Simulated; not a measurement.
`N[Si](O)(F)CF`. The species carries charge 0 and has multiplicity 1.

Cartesian coordinates in Å:
```
N -0.863 0.674 -1.411
Si -0.523 -0.038 0.083
O -0.748 1.029 1.293
F -1.498 -1.296 0.203
C 1.237 -0.684 0.232
F 1.558 -0.848 1.587
H -0.699 1.650 -1.589
H -1.549 0.278 -2.029
H -0.246 0.861 2.095
H 1.955 0.022 -0.198
H 1.376 -1.648 -0.268
```

Question: List the harmonic frequencies (cm⁻¹, unscaled) at PBE0-D4/def2-TZVP. (An estimate is asked.)

Answer: The calculation gave: 62, 121, 162, 235, 249, 294, 320, 336, 390, 422, 682, 751, 796, 841, 868, 958, 997, 1046, 1240, 1320, 1459, 1576, 3049, 3104, 3630, 3727, 3896.

Question: Is this a minimum?

Answer: Yes, all 27 modes are real.

Question: Give the ideal-gas thermochemistry at 298.15 K and 1 bar (rigid rotor, harmonic oscillator; point group C1, symmetry number 1).

Answer: Zero-point energy 194.6 kJ/mol; H(298) − E = 218.9 kJ/mol; entropy 370.3 J/(mol·K), of which translation 167.8, rotation 114.7, vibration 87.7; G(298) − E = 108.5 kJ/mol. Modes under 100 cm⁻¹ are hindered rotations or soft bends, so the harmonic entropy is rough.

Question: And at 400, 500, 600, 800 and 1000 K?

Answer: 
```json
{"T (K)": "400", "H − E (kJ/mol)": "232.9", "S (J/mol/K)": "410.4", "G − E (kJ/mol)": "68.7"}
{"T (K)": "500", "H − E (kJ/mol)": "248.4", "S (J/mol/K)": "445.0", "G − E (kJ/mol)": "25.9"}
{"T (K)": "600", "H − E (kJ/mol)": "265.4", "S (J/mol/K)": "475.9", "G − E (kJ/mol)": "-20.2"}
{"T (K)": "800", "H − E (kJ/mol)": "302.3", "S (J/mol/K)": "528.8", "G − E (kJ/mol)": "-120.8"}
{"T (K)": "1000", "H − E (kJ/mol)": "342.1", "S (J/mol/K)": "573.2", "G − E (kJ/mol)": "-231.1"}
```

Question: Rotational constants (cm⁻¹)?

Answer: 0.1304, 0.06741, 0.06604.

Wall-clock times of runs on this molecule (11 atoms): PBE0-D4/def2-TZVP relaxation, 27 s; PBE0-D4/def2-TZVP vibrational analysis, 1.9 min. They ran on 4 threads of Intel Xeon Platinum 8488C. The hosts were shared, so the times are rough. The program was a development build.
